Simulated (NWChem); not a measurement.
```
                 SMILES  formula  geometry optimised at
-  --------------------  -------  ---------------------
A    [NH2][Al]([OH])[F]  AlNH3OF          PBE0/def2-SVP
B            [AlH2][Cl]   AlH2Cl          PBE0/def2-SVP
C  [In]([NH2])([OH])[F]  InNH3OF          PBE0/def2-SVP
D            [Cl][GaH2]   GaH2Cl          PBE0/def2-SVP
```

Problem. Rank by lowest singlet excitation energy, lowest first, as NWChem gives it at PBE0/def2-SVPD, TDA; def2 core potentials past Kr. Flexible species stand in one conformer each, which need not be the lowest.

Solution. C (4.78 eV), D (5.16 eV), B (5.42 eV), A (5.70 eV)
